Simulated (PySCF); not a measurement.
Level of theory: ωB97X-D3(BJ)/def2-TZVP // B3LYP-D3(BJ)/def2-SVP in PySCF. Isolated molecules, 0 K electronic values unless said otherwise. One relaxed conformer stands for a flexible species; it need not be the lowest. 

Reference species (SMILES): `C[N](C)[In]([CH3])[N](C)C` (C–N–In–N torsion 13°, N–In–N–C torsion 11°) (neutral, multiplicity 1).

* **HOMO**: -7.84 eV
* **HOMO–LUMO gap**: 9.06 eV

Changed species: `[N](C)(C)[In]([CH3])[CH3]` (C–N–In–C torsion 180°) (1 of 3 CH3 replaced by N(CH3)2; the reference has 2 of 3 CH3 replaced by N(CH3)2).

Question: Predict the effect on the HOMO and HOMO–LUMO gap.

Answer: the HOMO decreases by 0.10 eV, to -7.94 eV; the HOMO–LUMO gap falls by 0.10 eV, to 8.96 eV.
